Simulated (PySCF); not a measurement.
**Structure elucidation problem**

Molecular formula: C₆H₇N. Simulated spectra:

¹H NMR (300 MHz, computed): δ 6.86 (m, 1H), 6.50 (m, 1H), 6.11 (m, 1H), 3.80 (s, 3H), 3.26 (s, 1H).

¹³C{¹H} NMR (computed): δ 159.6 (C), 149.4 (CH), 131.8 (CH2), 98.3 (CH), 77.3 (C), 43.8 (CH3).

- geometry from GFN2-xTB
- shielding tensors at PBE0/pcSseg-1 (GIAO)
- run in PySCF 2.14.0 with density-fitted response routines
- single conformer, one averaged value for each set of equivalent atoms, non-relativistic Hamiltonian, gas phase

δ = σ(ref) − σ, references computed at the same level: ¹H (σ = 31.72 ppm), ¹³C (σ = 186.93 ppm) against TMS.

Question: Which candidate is it?
A. C#C/C(C=C)=N\C
B. Cc1cccnc1
C. C#CC1CC(=N)C1
D. Nc1ccccc1
E. C=C1CC[C@H]1C#N
F. C#C/C=N\C1CC1

Answer: A. 

1. The formula gives 4 degrees of unsaturation (no ring in the answer).
2. 6 carbon signals for 6 carbons: no two carbons are equivalent.
3. Carbon types of the structure: 2 × C, 2 × CH, 1 × CH2, 1 × CH3, which accounts for all hydrogens.
4. δC 159.6: C=N carbon.
5. δC 149.4: alkene CH; as expected for a trigonal carbon in a double bond.
6. δC 131.8: terminal =CH2 carbon; an sp2 carbon of a C=C bond.
7. δC 98.3: terminal alkyne carbon; the triple bond shields along its axis, which puts it between sp3 and sp2 carbons.
8. δC 77.3: alkyne carbon; the triple bond shields along its axis, which puts it between sp3 and sp2 carbons.

The others: C#CC1CC(=N)C1 would give 6 signals for carbon-bound and other non-exchanging H, not 5; C=C1CC[C@H]1C#N would give 7 signals for carbon-bound and other non-exchanging H, not 5; Nc1ccccc1 would give 4 carbon signals, not 6; C#C/C=N\C1CC1 would give 5 carbon signals, not 6; Cc1cccnc1 has carbons computed at 156.0, 153.0, 141.7, 137.8, 128.1, 21.1, with a different DEPT pattern.

Shifts are as computed. Against solution values, carbons near 30 ppm lie about +3 ppm off and those near 130 ppm about +5 ppm. Of 1211 compounds with measured shifts, 218 miss one by over three times the rms of a fit or turn the order of signals round; such compounds aren't used in these exercises. Multiplicities follow the n + 1 count of equivalent neighbours, as no J values were calculated; m marks all less simple cases, F and P coupling included.

Run times: 6 timed runs behind this (PBE0/pcSseg-1 NMR shielding; inputs of 14 atoms) took 13 to 42 s of wall time each (median 15 s), on one thread of Arm Neoverse V1 or Arm Neoverse V2 (where recorded). Some hosts were shared with other jobs, which can slow a run.
